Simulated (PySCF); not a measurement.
# Telling isomers of C8H12Cl2 apart by NMR

[PySCF: coordinates at the GFN2-xTB level; shielding tensors at PBE0/pcSseg-1 (GIAO); no relativistic terms; no solvent; a single conformation; rapidly exchanging positions averaged]

Chemical shifts δ = σref − σ; TMS for ¹H and ¹³C, all at this level. Where no couplings were computed, multiplicities follow the n + 1 count of equivalent neighbours, and m marks all less simple cases (inequivalent or close neighbours, rings, F or P nearby). Shifts are as computed. Against solution values, carbons near 30 ppm lie about +3 ppm off and those near 130 ppm about +5 ppm; carbons on Cl a further +6 ppm. Of 1211 compounds with measured shifts, 218 miss one by over three times the rms of a fit or turn the order of signals round; such compounds aren't used in these exercises. Carbons bonded to Cl come out too deshielded.

(1) Tabulate the signals of `C=C(C)C/C=C(\C)C(Cl)Cl`, `C[C@@H]1CCCC(=C(Cl)Cl)C1`, `C=CCC/C=C(/C)C(Cl)Cl` and their relative energies.

(2) What is the quickest way to tell C[C@@H]1CCCC(=C(Cl)Cl)C1 from C=CCC/C=C(/C)C(Cl)Cl?

(3) What is the quickest way to tell C=C(C)C/C=C(\C)C(Cl)Cl from C[C@@H]1CCCC(=C(Cl)Cl)C1?

(4) What is the quickest way to tell C=C(C)C/C=C(\C)C(Cl)Cl from C=CCC/C=C(/C)C(Cl)Cl?

Results:

(1) 
| SMILES | carbon types | δC | δH | E rel. (kcal/mol) |
| --- | --- | --- | --- | --- |
| C=C(C)C/C=C(\C)C(Cl)Cl | 2×C 2×CH 2×CH2 2×CH3 | 152.1, 144.6, 136.1, 118.7, 92.6, 42.0, 24.0, 12.6 | 6.23 (s, 1H), 5.63 (t, 1H), 5.13 (m, 1H), 5.13 (m, 1H), 2.87 (d, 2H), 2.16 (s, 3H), 1.78 (s, 3H) | 21.6 |
| C[C@@H]1CCCC(=C(Cl)Cl)C1 | 2×C 1×CH 4×CH2 1×CH3 | 145.8, 129.7, 43.9, 38.8, 38.4, 36.1, 31.2, 24.8 | 3.04 (m, 1H), 2.96 (m, 1H), 1.83 (m, 1H), 1.77 (m, 1H), 1.75 (m, 1H), 1.45 (m, 1H), 1.31 (m, 1H), 1.26 (m, 1H), 1.03 (d, 3H), 0.92 (m, 1H) | 0.0 |
| C=CCC/C=C(/C)C(Cl)Cl | 1×C 3×CH 3×CH2 1×CH3 | 146.9, 144.0, 136.5, 122.2, 83.5, 41.1, 33.1, 20.0 | 6.83 (s, 1H), 6.02 (m, 1H), 5.85 (t, 1H), 5.52 (m, 1H), 5.32 (m, 1H), 2.17 (s, 3H), 2.12 (m, 2H), 2.11 (m, 2H) | 26.3 |

Energies are electronic energies at PBE0/pcSseg-1 on these geometries, without zero-point or thermal terms, each for the one conformer computed, which needn't be the lowest.

(2) Both give the same number of carbon signals, but DEPT or the intensities differ. The first has an sp3 CH in a ring at 38.4 ppm, the second an alkene CH at 146.9 ppm. Their most deshielded carbons lie at 145.8 and 146.9 ppm. In the proton spectra the most deshielded non-exchanging signals are 3.04 (m, 1H) and 6.83 (s, 1H).

(3) Both give the same number of carbon signals, but DEPT or the intensities differ. The first has an alkene CH at 136.1 ppm, the second an sp3 CH in a ring at 38.4 ppm. Their most deshielded carbons lie at 152.1 and 145.8 ppm. In the proton spectra the most deshielded non-exchanging signals are 6.23 (s, 1H) and 3.04 (m, 1H).

(4) Both give the same number of carbon signals, but DEPT or the intensities differ. The first has an allylic sp3 CH bonded to 2 Cl at 92.6 ppm, the second an alkene CH at 146.9 ppm. Their most deshielded carbons lie at 152.1 and 146.9 ppm. In the proton spectra the most deshielded non-exchanging signals are 6.23 (s, 1H) and 6.83 (s, 1H).

Time and hardware: 3 timed runs behind this (PBE0/pcSseg-1 NMR shielding; inputs of 22 atoms) took 60 to 89 s of wall time each, on one thread of Intel Xeon or Intel Xeon Platinum 8581C. The hosts were shared with other jobs, which can slow a run.
